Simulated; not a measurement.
Reactions of tin tetrachloride (`[Cl][Sn]([Cl])([Cl])[Cl]`).

Computed with an electronic-structure code on PBE0-D4/def2-TZVP structures; ΔE is electronic, products minus reactants. CCSD(T)/CBS is the MP2 limit (def2-TZVPP, def2-QZVPP) plus CCSD(T) − MP2 in def2-TZVPP, frozen cores. This one scheme is used for every species, atoms too. Functionals use def2-TZVPP. Open shells (•) are unrestricted, without spin–orbit coupling. Spin–orbit coupling would lower the free atoms: a little for Cl. def2 core potentials past Kr. Bonds to Br, Sn are less sure, by a few kJ/mol each and by 10 to 20 or more in all where they break to atoms, as the def2 sets lack core-valence functions. Scalar relativity is left out up to krypton. Each species was taken in one conformer, which may not be the lowest.

```json
{"reaction": "`[Cl][Sn]([Cl])([Cl])[Cl]` + H₂S → `[SH][Sn]([Cl])([Cl])[Cl]` + HCl", "B97M-V (kJ/mol)": "21", "HF/CBS(def2) (kJ/mol)": "30", "CCSD/CBS(def2) (kJ/mol)": "18", "CCSD(T)/CBS(def2) (kJ/mol)": "16"}
{"reaction": "`[Cl][Sn]([Cl])([Cl])[Cl]` + HBr → `[Cl][Sn]([Cl])([Cl])[Br]` + HCl", "B97M-V (kJ/mol)": "-10", "HF/CBS(def2) (kJ/mol)": "-14", "CCSD/CBS(def2) (kJ/mol)": "-18", "CCSD(T)/CBS(def2) (kJ/mol)": "-18"}
{"reaction": "`[Cl][Sn]([Cl])([Cl])[Cl]` + CH₄ → `[CH3][Sn]([Cl])([Cl])[Cl]` + HCl", "B97M-V (kJ/mol)": "89", "HF/CBS(def2) (kJ/mol)": "90", "CCSD/CBS(def2) (kJ/mol)": "74", "CCSD(T)/CBS(def2) (kJ/mol)": "74"}
{"reaction": "`[Cl][Sn]([Cl])([Cl])[Cl]` → Cl• + `[Cl][Sn]([Cl])[Cl]`•", "B97M-V (kJ/mol)": "360", "HF/CBS(def2) (kJ/mol)": "255", "CCSD/CBS(def2) (kJ/mol)": "357", "CCSD(T)/CBS(def2) (kJ/mol)": "366"}
{"reaction": "`[Cl][Sn]([Cl])([Cl])[Cl]` + `CC(C)(C)N` → `CC(C)(C)[NH][Sn]([Cl])([Cl])[Cl]` + HCl", "B97M-V (kJ/mol)": "71", "HF/CBS(def2) (kJ/mol)": "95", "CCSD/CBS(def2) (kJ/mol)": "62", "CCSD(T)/CBS(def2) (kJ/mol)": "57"}
{"reaction": "`[Cl][Sn]([Cl])([Cl])[Cl]` → Cl₂ + `[Cl][Sn][Cl]`", "B97M-V (kJ/mol)": "305", "HF/CBS(def2) (kJ/mol)": "306", "CCSD/CBS(def2) (kJ/mol)": "294", "CCSD(T)/CBS(def2) (kJ/mol)": "296"}
{"reaction": "`[Cl][Sn]([Cl])([Cl])[Cl]` + H₂ → `[Cl][SnH]([Cl])[Cl]` + HCl", "B97M-V (kJ/mol)": "54", "HF/CBS(def2) (kJ/mol)": "46", "CCSD/CBS(def2) (kJ/mol)": "54", "CCSD(T)/CBS(def2) (kJ/mol)": "59"}
{"reaction": "`[Cl][Sn]([Cl])([Cl])[Cl]` + H–F → `[F][Sn]([Cl])([Cl])[Cl]` + HCl", "B97M-V (kJ/mol)": "27", "HF/CBS(def2) (kJ/mol)": "31", "CCSD/CBS(def2) (kJ/mol)": "39", "CCSD(T)/CBS(def2) (kJ/mol)": "39"}
{"reaction": "`[Cl][Sn]([Cl])([Cl])[Cl]` + `O[Si](O)(O)O` → `O[Si](O)(O)[O][Sn]([Cl])([Cl])[Cl]` + HCl", "B97M-V (kJ/mol)": "39", "HF/CBS(def2) (kJ/mol)": "49", "CCSD/CBS(def2) (kJ/mol)": "38", "CCSD(T)/CBS(def2) (kJ/mol)": "35"}
{"reaction": "`[Cl][Sn]([Cl])([Cl])[Cl]` + NH₃ → `[NH2][Sn]([Cl])([Cl])[Cl]` + HCl", "B97M-V (kJ/mol)": "80", "HF/CBS(def2) (kJ/mol)": "82", "CCSD/CBS(def2) (kJ/mol)": "73", "CCSD(T)/CBS(def2) (kJ/mol)": "72"}
```

Largest T1 diagnostic: 0.015, for `[Cl][Sn]([Cl])[Cl]`•.

Wall times of runs on species here (2 to 19 atoms): PBE0-D4/def2-TZVPP single point (21 runs), 0.05 to 11 s each on 2 to 6 threads, plus one NVIDIA H100 GPU for 2 of the runs; B97M-V/def2-TZVPP single point (21 runs), 0.15 to 18 s each on 2 to 6 threads, plus one NVIDIA H100 GPU for 2 of the runs; CCSD(T)/def2-QZVPP single point (10 runs), 0.15 to 34 s each on 2 threads, plus one NVIDIA H100 GPU for 2 of the runs; PBE0-D4/def2-TZVP relaxation (21 runs), 0.15 to 76 s each on 2 to 6 threads, plus one NVIDIA H100 GPU for 2 of the runs; CCSD(T)/def2-TZVPP single point (21 runs), 0.1 s to 10 min each on 2 to 6 threads, plus one NVIDIA H100 GPU for 4 of the runs; PBE0-D4/def2-TZVP vibrational analysis (19 runs), 0.15 s to 8.9 min each on 2 to 5 threads, plus one NVIDIA H100 GPU for one of the runs. They ran on various AMD EPYC, Arm Neoverse and Intel Xeon processors (where recorded). Some hosts and some GPUs were shared with other jobs. The program was a development build.
